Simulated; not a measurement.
Species: Rn2+. Configuration: [Xe] 4f14 5d10 6s1.5 6p4.5 (fractional occupations, a model configuration). Method: non-relativistic Kohn-Sham, Wu-Cohen GGA, spin-polarised, spherical densities, point nucleus; open shells are filled with parallel spins first (spin-orbit coupling, left out, can overturn this in heavy ions); relativity is left out, which matters for an element this heavy; computed with a radial shooting solver on a logarithmic mesh with Libxc functionals. Some entries of the table are withheld. Estimate them.

| orbital | occ. | eigenvalue (hartree) | <1/r> (bohr^-1) | <r> (bohr) |
|---|---|---|---|---|
| 1s up | 1 | -3207.342 | 85.44 | 0.01759 |
| 1s down | 1 | -3207.340 | 85.44 | 0.01759 |
| 2s up | 1 | -547.5551 | 20.19 | 0.07384 |
| 2s down | 1 | -547.5542 | 20.19 | 0.07384 |
| 2p up | 3 | -528.4123 | 20.24 | 0.06231 |
| 2p down | 3 | -528.4109 | 20.24 | 0.06231 |
| 3s up | 1 | -134.1587 | 7.895 | 0.1849 |
| 3s down | 1 | -134.1575 | 7.895 | 0.1849 |
| 3p up | 3 | -124.9348 | 7.856 | 0.1757 |
| 3p down | 3 | -124.9334 | 7.856 | 0.1757 |
| 3d up | 5 | -107.6867 | 7.798 | 0.1527 |
| 3d down | 5 | -107.6855 | 7.798 | 0.1527 |
| 4s up | 1 | -32.00634 | 3.517 | 0.4003 |
| 4s down | 1 | -32.00412 | 3.518 | 0.4003 |
| 4p up | 3 | -27.86993 | 3.436 | 0.4014 |
| 4p down | 3 | -27.86758 | 3.436 | 0.4014 |
| 4d up | 5 | -20.19295 | 3.272 | 0.4018 |
| 4d down | 5 | -20.19051 | 3.272 | 0.4018 |
| 4f up | 7 | -9.68111 | 2.996 | 0.3993 |
| 4f down | 7 | -9.67857 | 2.996 | 0.3993 |
| 5s up | 1 | -6.62647 | 1.562 | 0.8593 |
| 5s down | 1 | -6.62017 | 1.562 | 0.8590 |
| 5p up | 3 | -5.14249 | (1) | 0.9085 |
| 5p down | 3 | -5.13552 | (2) | 0.9078 |
| 5d up | 5 | -2.64004 | 1.235 | 1.061 |
| 5d down | 5 | -2.62863 | 1.238 | 1.057 |
| 6s up | 1 | -1.30726 | 0.6336 | 2.012 |
| 6s down | 0.5 | -1.25783 | 0.6357 | 2.010 |
| 6p up | 3 | -0.93994 | 0.5533 | 2.286 |
| 6p down | 1.5 | -0.89009 | 0.5513 | 2.300 |

Answer. 
(1) 5p up <1/r> (bohr^-1): 1.464
(2) 5p down <1/r> (bohr^-1): 1.465

Run time: the calculation behind this took 0.3 s on one thread (processor not recorded).
